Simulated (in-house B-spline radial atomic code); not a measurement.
Successive ionisation energies of dubnium; each step leads to the configuration of the next row (after the last: [Kr] 4d10 4f14 5s2 5p1/2(2) 5p3/2(2)). Dirac energy differences include first-order Breit, QED and recoil terms. NIST's values go from ground level to ground level; the uncertainty of those that are theory runs from under 0.1 % in few-electron ions to several per cent in heavy many-electron ones. Computed with a B-spline radial code for spherical atoms: Dirac-Hartree-Fock, jj configuration that fills j = l - 1/2 first, finite nuclei.

For ions that NIST doesn't list, the configuration is carried over from the isoelectronic series.

A number in brackets counts the electrons of a j subshell.

| ion | configuration | ionisation energy (eV) | tabulated value (eV) | computed minus tabulated (eV) | highest orbital | largest mean radius (bohr) |
| --- | --- | --- | --- | --- | --- | --- |
| Db32+ | [Xe] 4f14 5d3/2(4) 5d5/2(1) | 1021.7 | 1022 | -0.3 | 5d5/2 | 0.60097 |
| Db33+ | [Xe] 4f14 5d3/2(4) | 1088.2 | 1089 | -0.8 | 5d3/2 | 0.58062 |
| Db34+ | [Xe] 4f14 5d3/2(3) | 1127.3 | 1126 | 1.3 | 5d3/2 | 0.57641 |
| Db35+ | [Xe] 4f14 5d3/2(2) | 1166.9 | 1168 | -1.1 | 5d3/2 | 0.57264 |
| Db36+ | [Xe] 4f14 5d3/2(1) | ? | ? | ? | ? | ? |
| Db37+ | [Xe] 4f14 | ? | - | - | ? | ? |
| Db38+ | [Kr] 4d10 4f14 5s2 5p1/2(2) 5p3/2(3) | 1433.4 | - | - | 5p3/2 | 0.54805 |

Q: Fill in the row of Db36+.

A: ionisation energy (eV): 1206.8; tabulated value (eV): 1207; computed minus tabulated (eV): -0.2; highest orbital: 5d3/2; largest mean radius (bohr): 0.56895.

Q: Fill in the row of Db37+.

A: ionisation energy (eV): 1391.8; highest orbital: 5p3/2; largest mean radius (bohr): 0.55121.

Timing: 8 timed runs behind this took 0.82 to 2 s of wall time each (median 1.1 s), on one thread (processor not recorded).
